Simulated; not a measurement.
The numbers below are computed, except where a source is named.
Valence configurations of Es2+ (all share [Rn]). Code: a radial shooting solver on a logarithmic mesh with Libxc functionals. Model: scalar-relativistic Kohn-Sham, r2SCAN, spin-unpolarised, spherical densities, finite nucleus; meta-GGA in the generalised Kohn-Sham scheme; Fermi nuclear charge, rms radius 5.85 fm (estimated from 0.836 A^(1/3) + 0.57 fm). Energies are relative to 5f11; eigenvalues in eV.

\begin{tabular}{lrrrrr}
valence & E (eV) & e(5f) & e(6d) & e(7p) & e(7s) \\ \hline
5f11 & 0.000 & -18.902 & - & - & - \\
5f10.5 7s0.5 & 2.610 & -21.989 & - & - & -15.886 \\
5f10.5 6d0.5 & 3.553 & -21.138 & -13.396 & - & - \\
5f10.5 7p0.5 & 5.355 & -22.813 & - & -10.902 & - \\
5f10 7s1 & 6.191 & -25.169 & - & - & -17.045 \\
5f10 6d1 & 7.812 & -23.404 & -14.209 & - & - \\
5f10 7p1 & 12.050 & -26.785 & - & -11.992 & - \\
5f9 7s2 & 16.605 & -31.793 & - & - & -19.102 \\
5f9.5 7s0.5 7p1 & 17.151 & -30.052 & - & -12.588 & -18.777 \\
5f9 7p2 & 29.993 & -34.921 & - & -13.854 & - \\
\end{tabular}

NIST lists [Rn] 5f11 as the ground configuration; this level of theory agrees among the configurations tried. The energies are those of spherical spin-averaged densities, not of single terms.

Timing: 10 timed runs behind this took 0.14 to 0.16 s of wall time each (median 0.15 s), on one thread (processor not recorded).
